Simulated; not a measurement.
Ionisation ladder of platinum, from Pt I to Pt VIII. Each ion is in the ground configuration listed by NIST, and IE = E(next ion) - E(this ion). Calculated with a radial shooting solver on a logarithmic mesh with Libxc functionals: scalar-relativistic Kohn-Sham, PBE, spin-unpolarised, spherical densities, finite nucleus; Fermi nuclear charge, rms radius 5.427 fm.

species      configuration  E (hartree)  IE, Delta-SCF (eV)  IE, NIST (eV)    kind  error (eV)
Pt I     [Xe] 4f14 5d9 6s1  -18409.6796               9.188          8.959    exp.      +0.229
Pt II        [Xe] 4f14 5d9  -18409.3420              19.967           18.6    exp.      +1.407
Pt III       [Xe] 4f14 5d8  -18408.6082              32.218             29  theory      +3.218
Pt IV        [Xe] 4f14 5d7  -18407.4243              45.654             43  theory      +2.654
Pt V         [Xe] 4f14 5d6  -18405.7465              60.083             56  theory      +4.083
Pt VI        [Xe] 4f14 5d5  -18403.5385              75.371             75  theory      +0.371
Pt VII       [Xe] 4f14 5d4  -18400.7687              91.420             91  theory      +0.420
Pt VIII      [Xe] 4f14 5d3  -18397.4090              108.15            109  theory        -0.8

Reference values: NIST Atomic Spectra Database (exp. = measured, semi-emp. = semi-empirical, theory = theoretical value adopted there). Errors are taken from the NIST values before rounding. The ionisation energy per charge of the ion left behind rises most, in proportion, at Pt II ([Xe] 4f14 5d9), from 9.188 to 9.983 eV. Spin polarisation and multiplet splitting are left out, so open shells lie too high by an amount that depends on their filling. Spin-orbit splitting is averaged out at the scalar-relativistic level.

Beside tabulated values, note that spin-unpolarised runs miss the spin-polarisation part of the exchange energy of open shells.

Cost: 9 timed runs behind this took 0.15 to 4.7 s of wall time each (median 0.16 s), on one thread (processor not recorded).
